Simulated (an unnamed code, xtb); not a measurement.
# GeH2OSn: which of two structures lies lower

We compare a, a singlet given by its coordinates, with b, `[O]1[GeH2][Sn]1`, a singlet. Both are isolated molecules in the gas phase, relaxed with PBE0-D3(BJ)/def2-SVP.

a (Å):

```yaml
atoms:
  - { symbol: Ge, position_ang: [-0.2744, 0.8411, 0.0508] }
  - { symbol: O, position_ang: [-0.9352, -0.5744, 1.3147] }
  - { symbol: Sn, position_ang: [-0.2127, 1.0750, 2.6403] }
  - { symbol: H, position_ang: [-0.4277, -1.3944, 1.3094] }
  - { symbol: H, position_ang: [1.1524, 0.8548, 1.1016] }
```

Close contacts (Å): Ge1–O2 2.01, Ge1–Sn3 2.60, O2–Sn3 2.24, Ge1–H5 1.77, O2–H4 0.96, Sn3–H5 2.07.

b (Å):

```xyz
5

Ge    0.8341   -0.8877    0.8751
O     1.6939   -0.8317   -0.7673
Sn    0.8814    1.0245   -0.8748
H     1.8977   -1.1095    1.9754
H    -0.1581   -2.0737    0.8663
```

Problem. Estimate which is lower in electronic energy at CCSD(T)/def2-TZVPP, and by roughly how much.

Solution. The CCSD(T)/def2-TZVPP calculation puts structure b lower, by 1.91 kcal/mol.

The same difference at several levels:

```
               level              geometry  E(b) − E(a) (kcal/mol)  departure from the last row (kcal/mol)  job, with rough time for the two
PBE0-D3(BJ)/def2-SVP  PBE0-D3(BJ)/def2-SVP                     +4.17                                   +6.08                optimisation, 40 s
       HF/def2-TZVPP  PBE0-D3(BJ)/def2-SVP                     −0.43                                   +1.48           part of the CCSD(T) run
      MP2/def2-TZVPP  PBE0-D3(BJ)/def2-SVP                     −3.93                                   −2.02           part of the CCSD(T) run
  CCSD(T)/def2-TZVPP  PBE0-D3(BJ)/def2-SVP                     −1.91                                                       single point, 2 min
```

PBE0-D3(BJ)/def2-SVP puts the two in the other order. HF/def2-TZVPP finds them nearly level. The largest departure from CCSD(T)/def2-TZVPP is that of PBE0-D3(BJ)/def2-SVP, 6.08 kcal/mol. Levels run at GFN2-xTB geometries aren't shown.

With harmonic frequencies from PBE0-D3(BJ)/def2-SVP (ideal gas, rigid rotor, one conformer each, 298.15 K, 1 atm): the zero-point term adds −1.42 kcal/mol; ΔH is −3.35 and ΔG −3.19 kcal/mol.

The T1 diagnostic of structure b is large, so the coupled-cluster value is less sure. The correlated steps freeze 14 core orbitals; the filled d shell of Ge and Sn is correlated, in a basis made for valence electrons. Atoms past krypton carry core potentials in the def2 sets and no spin–orbit term is included. Mirror images aren't counted in ΔG. Run with the unnamed code; the last row on 2 threads of Arm Neoverse V1 on a shared host.
